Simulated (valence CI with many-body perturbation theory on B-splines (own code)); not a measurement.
# Energy levels of Bh⁶⁷⁺

Calculated by valence CI with perturbative core correlation (CI+MBPT): four valence electrons over a frozen Dirac-Fock core [Kr], radial functions for each j: 9 s, 9 p, 10 d, 8 f, 5 g, 3 h, 1 i, with the one-electron correlation potential Σ1 (screened to all orders), the two-electron term Σ2, the three-electron term Σ3, Breit, model QED; selected single and double excitations, second order for the rest (own B-spline code, finite nucleus).

No measured spectrum was set against this ion. As an estimate, large intervals hold to a few tenths of a per cent, small ones and those within an open d or f shell to about a per cent. The list stops below the first excitations out of the core. Only levels of the ground parity were solved; by the run's estimate the other parity begins above the list, which can be wrong where configurations are misplaced.

Levels 1 to 5 of 5, with energies above the lowest level, (4d3/2^4) J=0. "Leading %" is the weight of the configuration and term that name the level; weights of strongly mixed levels are sums over their largest components and can fall short. In the jj column 3d3/2^4 stands for four electrons in 3d with j = 3/2.

```tsv
No.	Configuration	Term	J	E (cm⁻¹)	Leading %	Leading jj	Second component
1	4d4	3P	0	0	62	4d3/2^4 (100 %)	22 % 4d4 5D
2	4d4	5D	1	967280	52	4d3/2^3 4d5/2 (100 %)	48 % 4d4 3P
3	4d4	1G	4	1033500	27	4d3/2^3 4d5/2 (100 %)	27 % 4d4 3F
4	4d4	1D	2	1054900	22	4d3/2^3 4d5/2 (99 %)	21 % 4d4 5D
5	4d4	3F	3	1069500	32	4d3/2^3 4d5/2 (99 %)	20 % 4d4 3G
```

The ionisation energy to 4d3 2D_3/2 of the next ion comes out as 4888.2 eV (NIST: 4890 ± 40 eV (theoretical)). All 5 levels together are meant to be complete up to 1894500 cm⁻¹.

Run time: the run behind this took 94 s of wall time on one thread of AMD EPYC 7B13 (Zen 3). The host was shared with other jobs.
